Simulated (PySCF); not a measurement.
Isomers of C5H10OSi. Computed with TDDFT wB97X-D/def2-SVPD, vertical, gas phase, core orbitals frozen in the response (PySCF 2.14.0, density-fitted response routines). Geometries: PBE0-D3(BJ)/def2-SVP; one conformer of each isolated species. Triplets are in the Tamm–Dancoff approximation.

A. `CC#CC[SiH2]OC`
B. `C=C/C=C\CO[SiH3]`
C. `[C@@H]1([SiH2]CC=C1)OC`
D. `C=C[Si@@H]1CCCO1`

Lowest singlet levels (six at most, fewer where fewer were computed) with oscillator strengths:

1. 6.22 eV (f 0.025); 6.71 eV (f 0.028); 6.86 eV (f 0.005); 7.17 eV (f 0.156); 7.39 eV (f 0.012); 7.49 eV (f 0.021); T1 4.41 eV
2. 6.43 eV (f 0.000); 6.61 eV (f 0.020); 6.71 eV (f 0.001); 6.81 eV (f 0.002); 7.02 eV (f 0.010); 7.42 eV (f 0.005); T1 5.40 eV
3. 6.29 eV (f 0.001); 6.98 eV (f 0.384); 7.45 eV (f 0.065); 7.70 eV (f 0.058); 7.78 eV (f 0.007); 7.98 eV (f 0.050); T1 4.34 eV
4. 5.54 eV (f 0.691); 6.80 eV (f 0.006); 7.00 eV (f 0.002); 7.02 eV (f 0.003); 7.16 eV (f 0.091); 7.19 eV (f 0.031); T1 3.11 eV

Question: Which spectrum belongs to which structure?

Answer: 1 = C, 2 = A, 3 = D, 4 = B.
- A: S1 at 6.43 eV, HOMO→LUMO+4 (68%); Löwdin shares by element: HOMO carbon 85% or more (atoms not listed hold the other 15%); LUMO silicon 18%, hydrogen 16% or more, carbon 14% or more (atoms not listed hold the other 51%); HOMO -8.84 and LUMO 2.12 eV.
- B: S1 at 5.54 eV, HOMO→LUMO (97%); Löwdin shares by element: HOMO carbon 82% or more (atoms not listed hold the other 19%); LUMO carbon 79% or more (atoms not listed hold the other 21%); HOMO -8.41 and LUMO 0.71 eV.
- C: S1 at 6.22 eV, HOMO→LUMO (92%); Löwdin shares by element: HOMO oxygen 34%, carbon 25% or more, silicon 10% (atoms not listed hold the other 31%); LUMO carbon 73% or more (atoms not listed hold the other 27%); HOMO -8.73 and LUMO 1.95 eV.
- D: S1 at 6.29 eV, HOMO→LUMO (60%), HOMO-4→LUMO (15%), HOMO-1→LUMO (14%); Löwdin shares by element: HOMO oxygen 45%, carbon 21% or more, silicon 8% (atoms not listed hold the other 26%); LUMO carbon 66% or more, silicon 10%, hydrogen 5% or more (atoms not listed hold the other 18%); HOMO -9.58 and LUMO 1.23 eV.
A and D have S1 within 0.14 eV of each other; their strongest listed levels stand at 6.61 eV (f 0.020) and 6.98 eV (f 0.384).
C and D have S1 within 0.08 eV of each other; their strongest listed levels stand at 7.17 eV (f 0.156) and 6.98 eV (f 0.384).

Timing: 4 timed runs behind this (TDDFT wB97X-D/def2-SVPD; inputs of 17 atoms) took 98 s to 9 min of wall time each, on one thread of Arm Neoverse N1 or Arm Neoverse V2. The hosts were shared, so the times are rough.
